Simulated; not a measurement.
`SC[CH2][SnH3]` and `CCCCS` differ in one atom or group.

PBE0-D4/def2-TZVP geometries, multiplicity 1. Each molecule was computed in one conformer, which needn't be the lowest.

Elements past krypton have def2 core potentials.

| property | `SC[CH2][SnH3]` |
| --- | --- |
| HOMO–LUMO gap (ωB97M-V/def2-TZVPP) / eV | 10.45 |
| HOMO energy (PBE/def2-TZVPP) / eV | -5.55 |
| HOMO–LUMO gap (B3LYP/def2-TZVPP) / eV | 6.28 |
| LUMO energy (PBE0/def2-TZVPP) / eV | -0.03 |
| LUMO energy (ωB97M-V/def2-TZVPP) / eV | 1.40 |
| HOMO–LUMO gap (PBE/def2-TZVPP) / eV | 4.72 |

(1) Give the same properties after the change, and the shifts. (An estimate is asked.)

Answers

(1) Computed: 
```json
{"property": "HOMO–LUMO gap (ωB97M-V/def2-TZVPP) / eV", "`CCCCS`": "11.18", "shift": "0.73"}
{"property": "HOMO energy (PBE/def2-TZVPP) / eV", "`CCCCS`": "-5.46", "shift": "0.09"}
{"property": "HOMO–LUMO gap (B3LYP/def2-TZVPP) / eV", "`CCCCS`": "6.71", "shift": "0.43"}
{"property": "LUMO energy (PBE0/def2-TZVPP) / eV", "`CCCCS`": "0.54", "shift": "0.57"}
{"property": "LUMO energy (ωB97M-V/def2-TZVPP) / eV", "`CCCCS`": "2.22", "shift": "0.82"}
{"property": "HOMO–LUMO gap (PBE/def2-TZVPP) / eV", "`CCCCS`": "5.08", "shift": "0.36"}
```

With PBE0 the HOMO rises by 0.09 eV and the LUMO rises by 0.57 eV, so the gap widens by about 0.48 eV. PBE moves the HOMO by 0.09 eV and ωB97M-V by 0.09 eV.

B3LYP here is the variant with VWN-RPA as its local correlation; programs differ in this.

Positive LUMOs are unbound, so they and the gaps depend on the basis.

Wall-clock times of runs on species here (12 to 15 atoms): PBE0-D4/def2-TZVPP single point (2 runs), 4.4 to 4.6 s each; B97M-V/def2-TZVPP single point, 15 s; wB97M-V/def2-TZVPP single point (2 runs), 17 to 18 s each; PBE0-D4/def2-TZVP relaxation (2 runs), 26 to 30 s each; PBE0-D4/def2-TZVP vibrational analysis, 4.7 min. They ran on 4 threads of Arm Neoverse V1. The hosts were shared, so the times are rough. The program was a development build.
